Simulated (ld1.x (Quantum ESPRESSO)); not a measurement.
**PW91 TM dataset for polonium, scalar-relativistic all-electron reference.**

polonium, norm-conserving Troullier–Martins (Kleinman–Bylander form), made with ld1.x (Quantum ESPRESSO) 7.5 (PW91, scalar-relativistic). Core [Xe] 4f14 5d10, reference 6s2 6p4. Waves: 6p (bound): rc 1.75 bohr; 6s (bound): rc 1.95 bohr. Local part: the s channel. Core correction: a·sin(br)/r model core inside 1.30 bohr.

Poles of the logarithmic derivatives, all-electron (AE) and pseudo (PS). s: poles at 1.5 (AE) and 1.4 (PS) Ry. p: poles at 4.1 (AE) and 3.4 (PS) Ry. Test radius 2.15 bohr.

- Cutoffs needed: 35 Ry and 90 Ry (the cutoffs (Ry, on a coarse ladder) from which the occupation-weighted sum of valence levels, in a spherical-Bessel basis at the reference potential, stays within 10 and 1 mRy of its value at 400 Ry)
- Ghost test: no extra level below or beside the all-electron valence levels (p, s, d, f tested) (spherical-Bessel basis up to 400 Ry, 20 bohr box)
- Largest excitation error: -474 meV (all-electron minus pseudo) for 6s2 6p0, out of 7 test configurations

Run time: the run behind this took 2.5 s on one thread (processor not recorded).
